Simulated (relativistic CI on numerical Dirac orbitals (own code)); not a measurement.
# Calculated levels, Cn CXI

Method of calculation: Dirac-Coulomb-Breit CI, separate exchange-only KLI orbitals for each configuration, a model potential for QED, unscaled Slater integrals (own radial code, finite nucleus).

Configuration list: 1s2, 1s 2s, 1s 2p, 1s 3s, 1s 3p, 1s 3d, 1s 4s, 1s 4p, 1s 4d, 1s 4f, 1s 5s, 1s 5p, 1s 5d, 1s 5f, 1s 5g, 1s 6s, 1s 6p, 1s 6d, 2s2. Levels of other configurations are missing.

| No. | Configuration | Term | J | E (Ry) | % | jj configuration (%) |
| --- | --- | --- | --- | --- | --- | --- |
| 1 | 1s2 | 1S | 0 | 0.0 | 100 | closed (100) |
| 2 | 1s 2s | 3S | 1 | 11385.2 | 100 | 1s 2s (100) |
| 3 | 1s 2p | 3P° | 1 | 11385.8 | 67 | 1s 2p1/2 (100) |
| 4 | 1s 2p | 3P° | 0 | 11407.0 | 100 | 1s 2p1/2 (100) |
| 5 | 1s 2s | 1S | 0 | 11420.6 | 100 | 1s 2s (100) |
| 6 | 1s 2p | 3P° | 2 | 12282.9 | 100 | 1s 2p3/2 (100) |
| 7 | 1s 2p | 1P° | 1 | 12288.5 | 67 | 1s 2p3/2 (100) |
| 8 | 1s 3p | 3P° | 1 | 13782.9 | 67 | 1s 3p1/2 (100) |
| 9 | 1s 3s | 3S | 1 | 13783.6 | 100 | 1s 3s (100) |
| 10 | 1s 3p | 3P° | 0 | 13788.0 | 100 | 1s 3p1/2 (100) |
| 11 | 1s 3s | 1S | 0 | 13792.8 | 100 | 1s 3s (100) |
| 12 | 1s 3p | 3P° | 2 | 14050.3 | 100 | 1s 3p3/2 (100) |
| 13 | 1s 3d | 3D | 2 | 14050.4 | 60 | 1s 3d3/2 (100) |
| 14 | 1s 3d | 3D | 1 | 14051.5 | 100 | 1s 3d3/2 (100) |
| 15 | 1s 3p | 1P° | 1 | 14052.2 | 67 | 1s 3p3/2 (100) |
| 16 | 1s 3d | 3D | 3 | 14107.0 | 100 | 1s 3d5/2 (100) |
| 17 | 1s 3d | 1D | 2 | 14107.6 | 60 | 1s 3d5/2 (100) |
| 18 | 1s 4p | 3P° | 1 | 14578.2 | 67 | 1s 4p1/2 (100) |
| 19 | 1s 4s | 3S | 1 | 14578.6 | 100 | 1s 4s (100) |
| 20 | 1s 4p | 3P° | 0 | 14580.2 | 100 | 1s 4p1/2 (100) |
| 21 | 1s 4s | 1S | 0 | 14582.2 | 100 | 1s 4s (100) |
| 22 | 1s 4p | 3P° | 2 | 14688.5 | 100 | 1s 4p3/2 (100) |
| 23 | 1s 4d | 3D | 2 | 14688.5 | 60 | 1s 4d3/2 (100) |
| 24 | 1s 4d | 3D | 1 | 14689.0 | 100 | 1s 4d3/2 (100) |
| 25 | 1s 4p | 1P° | 1 | 14689.3 | 67 | 1s 4p3/2 (100) |
| 26 | 1s 4f | 3F° | 3 | 14712.7 | 57 | 1s 4f5/2 (100) |
| 27 | 1s 4d | 3D | 3 | 14712.7 | 100 | 1s 4d5/2 (100) |
| 28 | 1s 4f | 3F° | 2 | 14712.9 | 100 | 1s 4f5/2 (100) |
| 29 | 1s 4d | 1D | 2 | 14713.0 | 60 | 1s 4d5/2 (100) |
| 30 | 1s 4f | 3F° | 4 | 14723.9 | 100 | 1s 4f7/2 (100) |
| 31 | 1s 4f | 1F° | 3 | 14724.0 | 57 | 1s 4f7/2 (100) |
| 32 | 1s 5p | 3P° | 1 | 14929.1 | 67 | 1s 5p1/2 (100) |
| 33 | 1s 5s | 3S | 1 | 14929.3 | 100 | 1s 5s (100) |
| 34 | 1s 5p | 3P° | 0 | 14930.1 | 100 | 1s 5p1/2 (100) |
| 35 | 1s 5s | 1S | 0 | 14931.1 | 100 | 1s 5s (100) |
| 36 | 1s 5p | 3P° | 2 | 14984.4 | 100 | 1s 5p3/2 (100) |
| 37 | 1s 5d | 3D | 2 | 14984.4 | 60 | 1s 5d3/2 (100) |
| 38 | 1s 5d | 3D | 1 | 14984.6 | 100 | 1s 5d3/2 (100) |
| 39 | 1s 5p | 1P° | 1 | 14984.8 | 67 | 1s 5p3/2 (100) |
| 40 | 1s 5f | 3F° | 3 | 14996.8 | 57 | 1s 5f5/2 (100) |
| 41 | 1s 5d | 3D | 3 | 14996.8 | 100 | 1s 5d5/2 (100) |
| 42 | 1s 5f | 3F° | 2 | 14996.9 | 100 | 1s 5f5/2 (100) |
| 43 | 1s 5d | 1D | 2 | 14997.0 | 60 | 1s 5d5/2 (100) |
| 44 | 1s 5g | 3G | 4 | 15002.6 | 55 | 1s 5g7/2 (100) |
| 45 | 1s 5f | 3F° | 4 | 15002.6 | 100 | 1s 5f7/2 (100) |

Energies count from the lowest computed level; ° marks odd parity. Filled j subshells are mostly left out of the jj labels.

The mean weight of the leading LS term, summed over parents, in these 45 levels is 85 %, and that of the leading jj configuration (from the same eigenvectors) 100 %, so jj coupling describes them better and the LS labels are nominal.

At this charge energies of transitions that change n are usually good to better than 1 %, and those within a shell (Δn = 0) to a few per cent.

LS names give the leading component of a level, which can be under half, so a name can repeat, a term be missing and a line seem to break the LS rules.

Time and hardware: a run of the calculation behind this took 2.9 s of wall time on one thread (processor not recorded).
